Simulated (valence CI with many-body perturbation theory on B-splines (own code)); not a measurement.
Results of a calculation; reference values are marked as such.
Ladder of approximations for Fl80+

Level of theory: configuration interaction combined with many-body perturbation theory (CI+MBPT): six valence electrons over a frozen Dirac-Fock core [Ar] 3d10, radial functions for each j: 9 s, 9 p, 8 d, 6 f, 3 g, 1 h, with the one-electron correlation potential Σ1, the two-electron term Σ2, the three-electron term Σ3, Breit, model QED; selected CI, second order for the rest, scaled by the run's own slope (own B-spline code, finite nucleus).

The last digits are not significant, and no measured levels were compared; by estimate large intervals hold to a few tenths of a per cent, small ones and those within an open d or f shell to about a per cent. Among the levels kept, up to 720 cm⁻¹ of a level comes from second order outside the variational space, and about a tenth of that is noise between levels of different J, which matters for small intervals. The start configuration was taken from a lighter ion of the sequence.

Each rung adds one term. CI alone is the Dirac-Coulomb CI over the frozen core; QED comes last and gives the full result, which names the levels. Energies are above (4s^2 4p1/2^2 4p3/2^2) J=2 on the same rung, in eV.

Levels are named by their leading jj configuration (3d3/2^4 stands for four electrons in 3d with j = 3/2), which in mixed levels can hold well under half, so a name can repeat and another be missing.

```csv
Level,CI alone,+ Σ1,+ Σ2,+ Σ3,+ Breit,Full
(4s^2 4p1/2^2 4p3/2^2) J=0,16.3,16.3,16.1,16.1,16.4,16.4
(4s^2 4p1/2^2 4p3/2 4d3/2) J=2,310.2,309.7,309.3,309.3,309.3,307.1
(4s^2 4p1/2^2 4p3/2 4d3/2) J=0,315.6,315.1,314.7,314.7,315.0,312.9
(4s^2 4p1/2^2 4p3/2 4d3/2) J=1,317.9,317.4,316.8,316.9,316.9,314.7
(4s^2 4p1/2^2 4p3/2 4d3/2) J=3,318.3,317.8,317.4,317.4,317.1,314.9
(4s^2 4p1/2^2 4p3/2 4d5/2) J=4,498.6,498.4,498.0,498.1,495.1,493.2
(4s^2 4p1/2^2 4p3/2 4d5/2) J=2,508.4,508.2,507.4,507.4,504.6,502.8
(4s^2 4p1/2^2 4p3/2 4d5/2) J=3,526.9,526.7,525.3,525.2,522.3,520.5
(4s^2 4p1/2^2 4p3/2 4d5/2) J=1,533.8,533.6,532.4,532.3,529.8,528.0
(4s^2 4p1/2^2 4d3/2^2) J=2,626.6,625.6,624.8,624.8,624.7,620.3
(4s^2 4p1/2^2 4d3/2^2) J=0,644.1,643.1,642.1,642.1,642.5,638.1
(4s^2 4p1/2^2 4d3/2 4d5/2) J=3,820.7,820.1,819.0,819.0,816.0,812.1
(4s^2 4p1/2^2 4d3/2 4d5/2) J=4,823.1,822.6,821.7,821.7,818.2,814.6
(4s^2 4p1/2^2 4d3/2 4d5/2) J=2,828.8,828.2,826.9,826.9,824.0,820.1
(4s^2 4p1/2^2 4d3/2 4d5/2) J=1,834.6,833.9,832.4,832.4,830.0,825.9
(4s^2 4p1/2^2 4p3/2 4f5/2) J=3,847.8,847.4,846.2,845.7,841.9,839.3
(4s^2 4p1/2^2 4p3/2 4f5/2) J=2,852.9,852.6,851.3,850.9,847.1,844.6
(4s^2 4p1/2^2 4p3/2 4f5/2) J=1,855.5,855.2,854.1,853.6,850.0,847.7
(4s^2 4p1/2^2 4p3/2 4f5/2) J=4,866.1,865.7,864.1,863.6,859.4,856.7
(4s^2 4p1/2^2 4p3/2 4f7/2) J=5,912.5,912.4,911.5,911.0,905.0,902.8
(4s^2 4p1/2^2 4p3/2 4f7/2) J=3,912.8,912.7,911.8,911.3,905.6,903.4
(4s^2 4p1/2^2 4p3/2 4f7/2) J=4,914.9,914.8,913.8,913.3,907.6,905.4
(4s^2 4p1/2^2 4p3/2 4f7/2) J=2,927.1,927.0,926.0,925.4,920.0,917.9
(4s^2 4p1/2^2 4d5/2^2) J=4,1031.0,1030.7,1028.5,1028.4,1022.6,1019.0
(4s^2 4p1/2^2 4d5/2^2) J=2,1035.3,1035.0,1032.9,1032.8,1027.4,1023.7
(4s^2 4p1/2^2 4d5/2^2) J=0,1050.8,1050.4,1048.3,1048.2,1043.3,1039.6
(4s^2 4p1/2 4p3/2^3) J=1,1055.6,1056.6,1057.6,1057.6,1046.4,1046.4
(4s^2 4p1/2 4p3/2^3) J=2,1063.2,1064.2,1065.1,1065.1,1053.7,1053.7
(4s^2 4p1/2^2 4d3/2 4f5/2) J=4,1149.6,1148.8,1147.8,1147.5,1143.2,1138.7
(4s^2 4p1/2^2 4d3/2 4f5/2) J=2,1156.5,1155.7,1154.4,1154.0,1150.1,1145.6
(4s^2 4p1/2^2 4d3/2 4f5/2) J=3,1170.6,1169.8,1168.0,1167.5,1163.5,1158.9
```

Q: How does the ionisation energy move along the ladder, and which term matters most?

A: CI alone 6823.8, + Σ1 6825.6, + Σ2 6826.7, + Σ3 6825.9, + Breit 6818.7, + QED 6816.8 eV. The largest step is Breit, -7.2 eV.

Timing: the run behind this took 11 min on one thread of Intel Xeon at 2.3 GHz. The host was shared with other jobs.
